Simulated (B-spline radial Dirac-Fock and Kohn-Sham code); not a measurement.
# Magnetic form factor of the 4d shell of Ac⁴⁹⁺

System: the Ac⁴⁹⁺ ion in the configuration [Kr] 4d4.

Calculated with a B-spline atomic structure program, using Dirac-Fock densities. ⟨j_K⟩ is the integral of the 4d radial density with the spherical Bessel function j_K(4πsr), s = sin θ/λ.

```
s (Å⁻¹)    ⟨j0⟩    ⟨j2⟩    ⟨j4⟩
      0  1.0000  0.0000  0.0000
   0.05  0.9978  0.0009  0.0000
    0.1  0.9912  0.0035  0.0000
   0.15  0.9803  0.0078  0.0000
    0.2  0.9653  0.0138  0.0001
   0.25  0.9462  0.0213  0.0002
    0.3  0.9234  0.0302  0.0003
   0.35  0.8970  0.0404  0.0006
    0.4  0.8673  0.0517  0.0010
   0.45  0.8348  0.0639  0.0016
    0.5  0.7996  0.0768  0.0024
    0.6  0.7231  0.1041  0.0047
    0.7  0.6408  0.1320  0.0083
    0.8  0.5559  0.1588  0.0132
    0.9  0.4712  0.1831  0.0196
      1  0.3894  0.2037  0.0275
    1.1  0.3128  0.2196  0.0367
    1.2  0.2432  0.2304  0.0470
    1.4  0.1294  0.2356  0.0696
    1.6  0.0522  0.2208  0.0920
```

Radial moments of the shell: ⟨r²⟩ = 0.1196, ⟨r⁴⟩ = 0.02085, ⟨r⁶⟩ = 0.004756 in powers of bohr.
